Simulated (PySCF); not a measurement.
Screening by computed properties: pick the candidate that meets the target.

Species are written as SMILES; each is one conformer at its optimised geometry, gas phase, non-relativistic unless stated; the electronic structure was computed with PySCF and density fitting.

The conformers computed, where there is a choice (atom-mapped SMILES and torsion angles):
- `[O:1]=[CH:2][C:3]([F:4])([F:5])[Si@@H:6]1[CH2:7][SiH2:8][SiH2:9]1`: O1–C2–C3–F4 -160°, C2–C3–Si6–C7 -61°
- `[CH3:1][Si@@H:2]([SiH3:3])[Si@@H:4]([CH3:5])[SiH3:6]`: C1–Si2–Si4–C5 -165°
- `[CH3:1][O:2][SiH2:3][O:4][CH2:5][C@@H:6]([CH3:7])[SiH3:8]`: C1–O2–Si3–O4 176°, O2–Si3–O4–C5 52°, Si3–O4–C5–C6 -168°, O4–C5–C6–C7 -160°
- `[CH3:1][O:2][c:3]1[cH:4][cH:5][o:6][cH:7]1`: C1–O2–C3–C4 -178°
- `[OH:1][CH2:2][c:3]1[n:4][cH:5][n:6][n:7][c:8]1[O:9][SiH3:10]`: O1–C2–C3–N4 0°, N7–C8–O9–Si10 0°, H–O1–C2–C3 0°
- `[CH:1]#[C:2][CH2:3][P@@:4](=[O:5])([C:6]#[C:7][CH3:8])[CH:9]=[CH2:10]`: C2–C3–P4–O5 178°, C3–P4–C9–C10 126°

(1) Wanted: HOMO energy above -7 eV (PBE0/pcSseg-1) and smallest rotational constant above 0.6 GHz (GFN2-xTB), at GFN2-xTB geometries. Which candidate meets both?
A. `O(C[C@H]([SiH3])C)[SiH2]OC`
B. `C[Si@@H]([SiH3])[Si@@H](C)[SiH3]`
C. `COC1=COC=C1`
D. `O=CC(F)(F)[Si@@H]1C[SiH2][SiH2]1`

(2) Wanted: HOMO–LUMO gap between 5.5 eV and 6 eV (PBE0/pcSseg-1) and dipole moment above 1 D (PBE0/pcSseg-1), at GFN2-xTB geometries. Which candidate meets both?
A. `C[Si@@H]([SiH3])[Si@@H](C)[SiH3]`
B. `C1[Si@@H](C(C=O)(F)F)[SiH2][SiH2]1`
C. `C#CC[P@@](=O)(C#CC)C=C`
D. `OCc1ncnnc1O[SiH3]`

## Answers

(1) C. Computed values:
```csv
species,HOMO energy,smallest rotational constant
O(C[C@H]([SiH3])C)[SiH2]OC,-8.01 eV,0.532 GHz
C[Si@@H]([SiH3])[Si@@H](C)[SiH3],-7.84 eV,0.712 GHz
O=CC(F)(F)[Si@@H]1C[SiH2][SiH2]1,-7.62 eV,0.639 GHz
COC1=COC=C1,-6.30 eV,1.627 GHz
```

(2) B. Computed values:
| species | HOMO–LUMO gap | dipole moment |
| --- | --- | --- |
| OCc1ncnnc1O[SiH3] | 5.15 eV | 1.58 D |
| C1[Si@@H](C(C=O)(F)F)[SiH2][SiH2]1 | 5.76 eV | 2.48 D |
| C#CC[P@@](=O)(C#CC)C=C | 6.70 eV | 4.00 D |
| C[Si@@H]([SiH3])[Si@@H](C)[SiH3] | 7.12 eV | 0.39 D |

Time and hardware: 6 timed runs behind this (PBE0/pcSseg-1 NMR shielding; inputs of 13 to 22 atoms) took 20 to 81 s of wall time each (median 60 s), on one thread of various Arm Neoverse and Intel Xeon processors (where recorded). Some hosts were shared, so the times are rough.
